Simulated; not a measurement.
Fr17+, configuration [Xe] 4f14 5d2. All-electron calculation, non-relativistic Kohn-Sham, LDA (Slater exchange, Perdew-Wang correlation), spin-unpolarised, spherical densities, point nucleus; relativity is left out, which matters for an element this heavy. Program: a radial shooting solver on a logarithmic mesh with Libxc functionals. Some entries of the table are withheld. Estimate them.

orbital  occ.  eigenvalue (hartree)  <r> (bohr)  <1/r> (bohr^-1)
1s          2             -3296.109         (1)            86.40
2s          2             -574.5272         (2)            20.44
2p          6             -555.2339     0.06156            20.48
3s          2             -150.5212      0.1825            8.001
3p          6             -141.1831      0.1733            7.965
3d         10             -123.7069      0.1505            7.911
4s          2             -45.16022      0.3931            3.585
4p          6             -40.94611      0.3936            3.508
4d         10             -33.11100      0.3922            3.352
4f         14             -22.34182      0.3842            3.096
5s          2             -17.88137      0.7937            1.708
5p          6             -16.22840         (3)            1.636
5d          2             -13.30135      0.8870            1.488

Answer. 
(1) 1s <r> (bohr): 0.01740
(2) 2s <r> (bohr): 0.07296
(3) 5p <r> (bohr): 0.8217

The calculation behind this took 0.16 s of wall time on one thread (processor not recorded).
